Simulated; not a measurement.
Species: Pb III. Configuration: [Xe] 4f14 5d9 6s2 6p1 (not the ground configuration). Calculated with a radial shooting solver on a logarithmic mesh with Libxc functionals: Dirac Kohn-Sham, Wu-Cohen GGA, spin-unpolarised, spherical densities, point nucleus; open shells fill j = l - 1/2 first.

Unscreened Slater integrals over Kohn-Sham orbitals (hartree). Large and small components are both included. Empty in this configuration: 6p3/2.

| integral | value |
|---|---|
| F0(6p1/2,6p1/2) | 0.36378 |
| F0(6p1/2,6s1/2) | 0.39034 |
| G1(6p1/2,6s1/2) | 0.26184 |
| F0(6p1/2,5d5/2) | 0.44015 |
| G3(6p1/2,5d5/2) | 0.061164 |
| F0(6p1/2,5d3/2) | 0.44232 |
| G1(6p1/2,5d3/2) | 0.068219 |
| F0(6p1/2,6p3/2) | 0.34513 |
| G2(6p1/2,6p3/2) | 0.18332 |
| F0(6s1/2,6s1/2) | 0.42592 |
| F0(6s1/2,5d5/2) | 0.50016 |
| G2(6s1/2,5d5/2) | 0.11088 |
| F0(6s1/2,5d3/2) | 0.50343 |
| G2(6s1/2,5d3/2) | 0.10148 |
| F0(6s1/2,6p3/2) | 0.36633 |
| G1(6s1/2,6p3/2) | 0.21873 |
| F0(5d5/2,5d5/2) | 0.70271 |
| F2(5d5/2,5d5/2) | 0.36772 |
| F4(5d5/2,5d5/2) | 0.24568 |
| F0(5d5/2,5d3/2) | 0.71416 |
| F2(5d5/2,5d3/2) | 0.37350 |
| G2(5d5/2,5d3/2) | 0.37287 |
| G4(5d5/2,5d3/2) | 0.24928 |
| F0(5d5/2,6p3/2) | 0.40432 |
| F2(5d5/2,6p3/2) | 0.12950 |
| G1(5d5/2,6p3/2) | 0.049259 |
| G3(5d5/2,6p3/2) | 0.042604 |
| F0(5d3/2,5d3/2) | 0.72630 |
| F2(5d3/2,5d3/2) | 0.38031 |
| F0(5d3/2,6p3/2) | 0.40603 |
| F2(5d3/2,6p3/2) | 0.12540 |
| G1(5d3/2,6p3/2) | 0.043707 |
| G3(5d3/2,6p3/2) | 0.038919 |
| F0(6p3/2,6p3/2) | 0.32984 |
| F2(6p3/2,6p3/2) | 0.18045 |

Cost: the calculation behind this took 0.27 s of wall time on one thread (processor not recorded).
